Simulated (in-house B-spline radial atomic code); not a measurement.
**BLYP excitations of No**

Method: BLYP. Computed with a B-spline radial code for spherical atoms: linear response of the closed shell [Rn] 5f14 7s2 with the functional's adiabatic kernel; scalar-relativistic (spin-free one-electron X2C), finite nucleus, no spin-orbit coupling, no double excitations, S, P, D and F terms only; shells from n = 5 respond. Only terms of natural parity with L up to 3 were computed.

Spin-orbit coupling is strong here, so these LS terms don't match observed levels.

Command:
```bash
python run_td.py task.json out
```
Settings (radii: box in bohr, nucleus in fm):
```
Z                        102
electrons                102
configuration            [Rn] 5f14 7s2
hamiltonian              x2c
method                   b88,lyp
box_radius               75
rms_radius               5.89892
intervals                76
```

Time taken, with all properties: 4.7 s on 1 thread of Arm Neoverse N1, on a shared host.

The lowest states, in the order of their Tamm-Dancoff energies; the method's threshold (minus the highest occupied level) is 4.028 eV. Labels give the largest channel, * marks a mixed state, and oscillator strengths are full-response dipole values. Semilocal kernels can invert the small singlet-triplet splittings of Rydberg terms. Energies in eV:

```tsv
state	full response	Tamm-Dancoff	oscillator strength
7s → 7p 3P	?	?	-
7s → 6d 3D	3.354	3.399	-
7s → 7p 1P	3.610	3.661	1.3
7s → 8s 3S	?	?	-
```

Problem. Where does 7s → 7p 3P lie?

Solution. At 2.992 eV in full response, 3.014 eV in Tamm-Dancoff.

Problem. Where does 7s → 8s 3S lie?

Solution. At 3.879 eV in full response, 3.880 eV in Tamm-Dancoff.

Problem. How large is the singlet-triplet splitting of 7s → 7p (P terms) in Tamm-Dancoff?

Solution. 0.647 eV, from the unrounded values.

Problem. What polarisabilities and dispersion coefficient does the method give?

Solution. Dipole 106.4 bohr³, quadrupole 2177 bohr⁵, C6 1419 hartree·bohr⁶ for two such species. Recommended dipole value: 110 ± 6 bohr³ (Schwerdtfeger and Nagle, table of static dipole polarizabilities (2023 update)), which includes relativity and correlation.
